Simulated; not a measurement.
# Correcting a cheap level on N-containing molecules

The vertical ionisation energy (cation less neutral) in eV of 8 N-containing molecules: x at B2PLYP/def2-TZVPP, y at CCSD(T)/def2-TZVPP. Shapes, held fixed at every level: PBE0-D4/def2-TZVP. Flexible molecules stand in one conformer, not always the lowest. Programs: an electronic-structure code.

```
                                  molecule  x (eV)  y (eV)
                 C5H8N2 (2-ethylimidazole)    8.44    8.50
                     C4H11N (diethylamine)    8.49    8.57
        C5H9N (1,2,3,6-tetrahydropyridine)    8.55    8.64
                  SiN2H6 (SMILES NN[SiH3])    9.37       ?
                     C5H11NO (pentanamide)    9.61    9.63
C6H7N (3-methylenecyclobutanecarbonitrile)    9.84   10.01
     C6H7N (2-cyclopentene-1-carbonitrile)    9.89   10.08
                         B3N3H6 (borazine)   10.24   10.33
```

Question: Fit y = c + s·x to the known rows and predict y for SiN2H6.

Answer: 
1. Means of the 7 rows: x = 9.2943, y = 9.394.
2. Σ(Δx)² = 3.5774, Σ(Δx·Δy) = 3.6922, so the slope is 3.6922/3.5774 = 1.0321.
3. Intercept: 9.394 − (1.0321) × 9.2943 = -0.199. The largest residual of the fit is 0.090.
4. SiN2H6: -0.199 + 1.0321 × 9.37 = 9.47 eV.

CCSD(T)/def2-TZVPP gives 9.42 eV, so the prediction is off by +0.05 eV, within the largest residual. Uncorrected, B2PLYP/def2-TZVPP misses it by -0.05 eV, and the other rows by 0.10 on average. The line doesn't help this one. Left out in turn, the other rows are missed by 0.05 eV on average. Cations run unrestricted.

Run times: 16 timed runs behind this (inputs of 9 to 18 atoms) took 2.4 s to 18 min of wall time each (median 9.3 s), on 2 to 4 threads of various AMD EPYC, Arm Neoverse and Intel Xeon processors (where recorded), plus one NVIDIA H100 GPU for 10 of the runs. Launch command of the longest: `dft run in.yaml --threads 4 --pin off --events-out ev --progress --plain --max-ram 10444MiB`. Some hosts and some GPUs were shared, so the times are rough. The program was a development build.
